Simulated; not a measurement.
Cost and result up the ladder for Ag tetraazaporphyrin (C16H8AgN8) (33 atoms). Charge 0, multiplicity 2. Geometry: PBE-D4/def2-SVP.

```xyz
33

C    -1.8623    3.8101    0.3358
C    -2.2852    3.4688   -0.9268
C    -1.6657    2.1855   -1.2642
N    -1.8860    1.5031   -2.3955
C    -1.4228    0.2744   -2.6546
C    -1.5394   -0.4079   -3.9462
C    -0.8833   -1.6101   -3.8367
C    -0.3626   -1.7059   -2.4720
N     0.3840   -2.7115   -2.0049
C     0.9587   -2.7567   -0.7979
C     1.8625   -3.8100   -0.3359
C     2.2852   -3.4688    0.9269
C     1.6661   -2.1853    1.2641
N     1.8863   -1.5029    2.3954
C     1.4230   -0.2743    2.6545
C     1.5392    0.4078    3.9462
C     0.8827    1.6098    3.8369
C     0.3628    1.7060    2.4720
N    -0.3838    2.7116    2.0049
C    -0.9583    2.7568    0.7977
N    -0.8560    1.8299   -0.2148
N     0.7492    0.5659    1.8033
N     0.8563   -1.8297    0.2147
N    -0.7489   -0.5658   -1.8034
H    -2.1141    4.6973    0.9283
H    -2.9818    3.9988   -1.5861
H    -2.0405    0.0263   -4.8186
H    -0.7494   -2.3915   -4.5936
H     2.1145   -4.6971   -0.9284
H     2.9814   -3.9990    1.5864
H     2.0402   -0.0265    4.8187
H     0.7480    2.3909    4.5940
Ag    0.0001    0.0000    0.0000
```

The program on 8 threads of AMD EPYC 7R43 on a shared host. Times are rough, and most runs start from the orbitals of an earlier one. No level here is sound enough to serve as a yardstick. Binding counts from free atoms at the same level (C triplet, N quartet, H doublet, Ag doublet; other spins of the atoms weren't run), without zero-point energy or a counterpoise term.

In the def2 sets Ag takes a core potential; there is no spin–orbit coupling. Single mean-field runs in def2-SVP, def2-TZVP are fitted with def2-universal-jkfit. No other spin state of charge 0 was run.

Run but left out: MP2/def2-SVP (⟨S²⟩ 2.79, where a pure state has 0.75).

| level | functions | binding energy per atom (eV) |
| --- | --- | --- |
| BLYP-D4/def2-SVP | 407 | 5.47 |
| r2SCAN-D4/def2-SVP | 407 | 5.40 |
| PBE0-D4/def2-SVP (with forces) | 407 | 5.48 |
| PBE-D4/def2-TZVP | 832 | 5.60 |
| PBE-D4/def2-SVP (with forces) | 407 | 5.71 |
| PBE0-D4/def2-TZVP | 832 | 5.37 |

(1) Estimate how long each takes.

Answers

(1) PBE-D4/def2-SVP (with forces) 19 s; BLYP-D4/def2-SVP 19 s; r2SCAN-D4/def2-SVP 38 s; PBE-D4/def2-TZVP 59 s; PBE0-D4/def2-SVP (with forces) 59 s; PBE0-D4/def2-TZVP 2.5 min. On shared hardware such times vary by a factor of up to 3.
